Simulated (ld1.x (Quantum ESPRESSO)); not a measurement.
# Logarithmic derivatives: F, RRKJ

F, norm-conserving RRKJ (Kleinman–Bylander form), made with ld1.x (Quantum ESPRESSO) 7.5 (LDA (PZ), scalar-relativistic). Core [He], reference 2s2 2p3.5 (charge +1.5). Waves: 2p (bound): rc 1.10 bohr; 3d channel at 0.15 Ry: rc 1.15 bohr; 2s (bound): rc 0.80 bohr. Local part: the s channel. Core correction: Bessel-smoothed model core inside 0.60 bohr.

The phase is arctan(r·u′/u) with u = r·R(r), unwrapped; energies in Ry, scanned from -6 to 5 Ry. A pole is an energy at which the radial function vanishes at the test radius. The pseudo phase is shifted by a multiple of π to meet the all-electron one at the reference energy, and phase errors are pseudo minus all-electron; the curves can meet again beyond the range given. Levels narrower than the energy grid can be missing from the lists of poles.

```csv
channel,radius (bohr),reference energy (Ry),"poles, all-electron","poles, pseudo",unbroken range about the reference energy with phases within 0.05 rad,phase error 1 Ry above the reference energy (rad)
s,1.25,-4.19,-1.33,-1.35,the whole range,-0.000
p,1.25,-2.82,-0.59,-0.57,the whole range,+0.001
d,1.25,0.15,none,none,the whole range,+0.000
```

Phases in the d channel:

```json
{"E (Ry)": "-6.00", "all-electron": "1.268", "pseudo": "1.268"}
{"E (Ry)": "-5.48", "all-electron": "1.257", "pseudo": "1.257"}
{"E (Ry)": "-4.96", "all-electron": "1.245", "pseudo": "1.245"}
{"E (Ry)": "-4.44", "all-electron": "1.231", "pseudo": "1.231"}
{"E (Ry)": "-3.92", "all-electron": "1.216", "pseudo": "1.216"}
{"E (Ry)": "-3.40", "all-electron": "1.199", "pseudo": "1.199"}
{"E (Ry)": "-2.88", "all-electron": "1.179", "pseudo": "1.179"}
{"E (Ry)": "-2.36", "all-electron": "1.157", "pseudo": "1.157"}
{"E (Ry)": "-1.84", "all-electron": "1.130", "pseudo": "1.130"}
{"E (Ry)": "-1.32", "all-electron": "1.100", "pseudo": "1.100"}
{"E (Ry)": "-0.80", "all-electron": "1.063", "pseudo": "1.063"}
{"E (Ry)": "-0.28", "all-electron": "1.018", "pseudo": "1.018"}
{"E (Ry)": "0.24", "all-electron": "0.963", "pseudo": "0.963"}
{"E (Ry)": "0.76", "all-electron": "0.893", "pseudo": "0.893"}
{"E (Ry)": "1.28", "all-electron": "0.802", "pseudo": "0.802"}
{"E (Ry)": "1.80", "all-electron": "0.683", "pseudo": "0.683"}
{"E (Ry)": "2.32", "all-electron": "0.524", "pseudo": "0.524"}
{"E (Ry)": "2.84", "all-electron": "0.312", "pseudo": "0.314"}
{"E (Ry)": "3.36", "all-electron": "0.047", "pseudo": "0.050"}
{"E (Ry)": "3.88", "all-electron": "-0.248", "pseudo": "-0.245"}
{"E (Ry)": "4.40", "all-electron": "-0.529", "pseudo": "-0.525"}
{"E (Ry)": "4.92", "all-electron": "-0.761", "pseudo": "-0.756"}
```

Timing: the run behind this took 1.7 s of wall time on one thread (processor not recorded).
